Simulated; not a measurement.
Species: Tb2+. Configuration: [Xe] 4f9.

Method: Dirac Kohn-Sham, Wu-Cohen GGA, spin-unpolarised, spherical densities, finite nucleus; open shells are shared between the two j in proportion to 2j + 1; Fermi nuclear charge, rms radius 5.06 fm; computed with a radial shooting solver on a logarithmic mesh with Libxc functionals.

Energy parts (eV):
part                      energy
total                 -318817.39
kinetic                348612.19
electron-nucleus      -783968.81
Hartree                123504.26
exchange-correlation    -6965.02

Orbitals (lengths in bohr, moments of r in powers of bohr; r(90%) holds 90 % of the orbital's charge):
orbital     occ.  eigenvalue (eV)  r(90%)   <1/r>      <r^4>
1s1/2          2        -51804.16  0.0389   73.08  1.064e-06
2s1/2          2        -8594.676   0.142   17.47  0.0001676
2p1/2          2        -8170.108   0.125   17.45  0.0001033
2p3/2          4        -7423.446   0.134   15.35  0.0001370
3s1/2          2        -1916.681   0.351   6.376   0.006472
3p1/2          2        -1731.704   0.344   6.292   0.005862
3p3/2          4        -1577.590   0.362   5.759   0.007236
3d3/2          4        -1258.171   0.334   5.639   0.005198
3d5/2          6        -1224.544   0.340   5.507   0.005547
4s1/2          2        -390.4363   0.779   2.664     0.1599
4p1/2          2        -317.9346   0.805   2.557     0.1816
4p3/2          4        -283.5907   0.849   2.374     0.2245
4d3/2          4        -164.0694   0.930   2.153     0.3219
4d5/2          6        -157.8692   0.946   2.108     0.3451
5s1/2          2         -61.3613    1.92   1.005      5.837
5p1/2          2         -41.8436    2.19  0.8822      9.936
5p3/2          4         -37.4135    2.34  0.8184      12.88
4f5/2    3.85714         -17.2767    1.55   1.524      3.529
4f7/2    5.14286         -16.4880    1.59   1.501      3.931

The highest occupied level is 4f7/2 at -16.488 eV. For comparison, the ionisation energy in NIST's Atomic Spectra Database is 21.82 eV (semi-empirical). In exact Kohn-Sham theory the highest level is minus the ionisation energy, but local and semilocal functionals leave it too shallow, through self-interaction and a potential that decays too fast; potentials with the right tail come closer. The density falls to 0.001 e/bohr^3 at r = 3.43 bohr.

Beside tabulated values, note that spin-unpolarised runs miss the spin-polarisation part of the exchange energy of open shells.

Cost: the run behind this took 0.21 s (wall time) on one thread (processor not recorded).
